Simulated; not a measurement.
`[OH][GeH2][C]1=CN1`, relaxed with RKS PBE-D4/def2-SVP from a rough embedded geometry. The force threshold is 0.03 eV/Å; the program also tests the step.

Total charge 0; spin multiplicity 1.

Start:

```xyz
10

O    -2.371   -0.165   -0.379
Ge   -0.820   -0.836   -0.748
C     0.519    0.088    0.235
C     1.360    0.190    1.413
N     1.475    1.121    0.342
H    -2.337    0.837   -0.690
H    -0.802   -2.341   -0.345
H    -0.485   -0.688   -2.251
H     1.531   -0.159    2.435
H     1.932    1.954   -0.013
```

(1) How much energy does the relaxation release, and in how many steps? (An estimate is asked.)

(2) Which bonds change most? (Estimate.)

(3) Give the relaxed structure. (Best estimate.)

Results:

(1) The program gave: 230.80 kJ/mol, in 26 steps, 1 of them rejected.

(2) The calculation gave: C3–N5 from 1.412 to 1.582 Å; C3–C4 from 1.451 to 1.302 Å; O1–H6 from 1.050 to 0.975 Å; O1–Ge2 from 1.730 to 1.802 Å.

(3) The calculation gave: 
```xyz
10

O    -2.327    0.083   -0.619
Ge   -0.807   -0.883   -0.674
C     0.557   -0.025    0.375
C     1.546    0.118    1.210
N     1.511    1.231    0.251
H    -2.221    0.920   -1.107
H    -1.186   -2.232   -0.030
H    -0.294   -0.994   -2.137
H     2.207   -0.236    2.009
H     1.014    2.017    0.723
```
